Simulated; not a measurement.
Values are calculated unless marked as measured or tabulated.
All-electron atom: Sg I in [Rn] 5f14 6d4 7s2. Level of theory: Dirac Kohn-Sham, PBE, spin-unpolarised, spherical densities, point nucleus; open shells fill j = l - 1/2 first (a radial shooting solver on a logarithmic mesh with Libxc functionals).

Normalised radial functions P(r) = r R(r) (large component), r in bohr:

```
   r/bohr * 5f5/2 (the largest magnitude, 1.09, reaches the edge; | marks zero)
 0.001216                             *
 0.001965                             *
  0.00315                             *
 0.005051                             *
 0.008097                             *
  0.01298                             *
  0.02098                             *
  0.03363                             |*
  0.05392                             | *
  0.08645                             |      *
   0.1386                             |             *
   0.2222                             |              *
   0.3591                        *    |
   0.5757  *                          |
   0.9229    *                        |
     1.48                  *          |
    2.372                           * |
    3.834                             *
    6.146                             *
    9.853                             *
```

5f5/2: eigenvalue -30.101 eV, 1 radial node at r = 0.329 bohr, <r> = 0.854 bohr, 90 % of the charge inside 1.32 bohr.

The run behind this took 0.15 s on one thread (processor not recorded).
